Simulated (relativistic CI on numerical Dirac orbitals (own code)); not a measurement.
**Line list: Electric-dipole lines, Pa IV**

These numbers are calculated, not measured: Dirac-Coulomb-Breit CI, KLI orbitals optimised for each configuration, a model potential for QED, valence Slater integrals scaled by 0.85, P86 correlation estimate, and configurations built on the next ion tied to the tabulated ionisation energy (semi-empirical) (own radial code, finite nucleus).

CI space (outside the closed core [Xe] 4f14 5d10 6s2): 5f2 6p6, 5f 6p6 6d, 5f 6p6 7s, 5f 6p6 7p, 5f 6p6 7d, 5f 6p6 8s, 5f 6p6 6f, 5f 6p6 7f, 6p6 6d2, 6p6 6d 7s, 6p6 7s2, 5f 6p6 5g, 6p6 6d 7p, 5f2 6p5 6d, 6p6 6d 6f, 6p6 7s 7p, 5f 6p6 8p, 6p6 6f2, 6p6 5g 6d, 5f 6p5 6d2, 5f 6p6 8d, 5f4 6p4, 6p6 5g2, 5f3 6p5. Levels of other configurations are missing.

```
λ vac (Å)                 Lower                  Upper   A (s⁻¹)        gf  Branching (%)
   791.08  5f 6p6 6d 3H°_4 [11]    5f 6p6 6f 3I_5 [98]  3.50e+09  3.61e+00           86.1
   801.43  5f 6p6 6d 3F°_2 [12]    5f 6p6 6f 3G_3 [94]  2.05e+09  1.38e+00           51.2
   811.23  5f 6p6 6d 1G°_4 [15]   5f 6p6 6f 3I_5 [104]  2.96e+09  3.22e+00           70.0
   814.73  5f 6p6 6d 3H°_5 [17]   5f 6p6 6f 3I_6 [110]  3.49e+09  4.51e+00           83.7
   821.31  5f 6p6 6d 3H°_6 [23]   5f 6p6 6f 3I_7 [123]  4.29e+09  6.50e+00           99.9
   823.73  5f 6p6 6d 3G°_3 [18]   5f 6p6 6f 3G_4 [103]  1.74e+09  1.60e+00           41.1
   824.57  5f 6p6 6d 3G°_4 [22]   5f 6p6 6f 3G_5 [118]  1.84e+09  2.07e+00           42.0
   825.69  5f 6p6 6d 3G°_5 [27]   5f 6p6 6f 3H_6 [132]  2.49e+09  3.31e+00           64.4
   833.63  5f 6p6 6d 1D°_2 [19]   5f 6p6 6f 3D_3 [105]  2.00e+09  1.46e+00           45.5
   846.80  5f 6p6 6d 1F°_3 [31]   5f 6p6 6f 3F_4 [138]  1.89e+09  1.83e+00           46.2
   876.77  5f 6p6 6d 1H°_5 [32]   5f 6p6 6f 1I_6 [141]  2.88e+09  4.31e+00           80.1
   1461.5  5f 6p6 6d 3H°_5 [17]    5f 6p6 7p 3G_4 [56]  5.12e+08  1.48e+00           24.3
   1465.1  5f 6p6 6d 3H°_6 [23]    5f 6p6 7p 3G_5 [60]  9.10e+08  3.22e+00           42.2
   1466.2  5f 6p6 6d 1G°_4 [15]    5f 6p6 7p 1F_3 [55]  5.61e+08  1.26e+00           27.4
   1696.3   5f 6p6 7p 3G_3 [48]   5f 6p6 7d 3H°_4 [74]  1.12e+09  4.36e+00           66.3
   1713.6   5f 6p6 7p 3G_4 [51]   5f 6p6 7d 3G°_5 [91]  1.03e+09  5.01e+00           64.6
   1738.9   5f 6p6 7p 3G_4 [51]   5f 6p6 7d 3G°_4 [88]  9.58e+08  3.91e+00           55.4
   1794.1  5f 6p6 7s 1F°_3 [37]    5f 6p6 7p 1D_2 [62]  1.53e+09  3.68e+00           67.7
   1848.1  5f 6p6 7s 3F°_2 [33]    5f 6p6 7p 3D_1 [58]  1.42e+09  2.18e+00           60.2
   1896.9  5f 6p6 7s 3F°_3 [34]    5f 6p6 7p 3D_2 [57]  8.04e+08  2.17e+00           39.2
   1934.9  5f 6p6 7s 3F°_4 [36]    5f 6p6 7p 3D_3 [61]  7.13e+08  2.80e+00           32.6
   1976.4  5f 6p6 7s 3F°_4 [36]    5f 6p6 7p 3G_5 [60]  9.24e+08  5.95e+00           42.8
   1983.4  5f 6p6 7s 3F°_3 [34]    5f 6p6 7p 3G_4 [56]  8.50e+08  4.51e+00           40.4
   2039.5  5f 6p6 7s 1F°_3 [37]    5f 6p6 7p 3F_4 [59]  4.83e+08  2.71e+00           23.7
   2065.7   5f 6p6 7p 3F_4 [59]  5f 6p6 7d 1H°_5 [101]  1.01e+09  7.07e+00           69.6
   2067.6   5f 6p6 7p 1F_3 [55]   5f 6p6 7d 3G°_4 [79]  8.79e+08  5.07e+00           58.4
   2096.8   5f 6p6 7p 3G_5 [60]  5f 6p6 7d 3H°_6 [100]  1.29e+09  1.11e+01           99.6
   2099.1   5f 6p6 7p 3G_4 [56]   5f 6p6 7d 3H°_5 [84]  1.22e+09  8.85e+00           92.4
   2152.9   5f 6p6 7p 3D_3 [61]   5f 6p6 7d 3F°_4 [99]  6.34e+08  3.96e+00           41.1
   4767.8  5f 6p6 8s 3F°_4 [89]   5f 6p6 8p 3G_5 [221]  1.58e+08  5.92e+00           17.2
```

Terms are leading LS components. Brackets give the number of a level in order of energy, since labels repeat. The list gives strong lines, with weight on those to low levels, without configurations that were not tied to measured data, without lines whose two gauges differ by over a factor of 2.5, among the lowest 300 of 3142 levels, so that lines to higher ones, which can be the strongest, are missing, and without lines across small gaps between configurations, and without 8 lines that miss the measured interval by over 3.5 %, start from a term whose rates miss tabulated ones by over 60 %, have gauges far apart or, lacking measured levels, span too small a gap for the errors found; lines with a level outside our table were not tested and can miss by more. Levels whose partners in the same complex of configurations lie outside the list can be far off, and so can their lines. Rates are taken at the computed energies, electric ones in the length gauge.

Configurations that consist of the next ion and one excited electron were tied to the tabulated ionisation energy; Rydberg ones are usually within 1,000 to 3,000 cm⁻¹ and the lowest ones within about 6,000 (9,000 in d shells), while levels on excited terms of the next ion carry the error of that term, and the other configurations can be misplaced by 10,000 cm⁻¹ or more. Rates follow the energies as ν³ (E1, M1) or ν⁵ (E2), so rates, branching and lifetimes can be off by large factors. The fine structure of a lone outer electron comes out too small, for d and f at times inverted, and misplaced configurations move strength between like terms.

LS names give the leading component of a level, which can be under half, so a name can repeat, a term be missing and a line seem to break the LS rules.

Time and hardware: the calculation behind this took 9.5 s of wall time on one thread (processor not recorded).
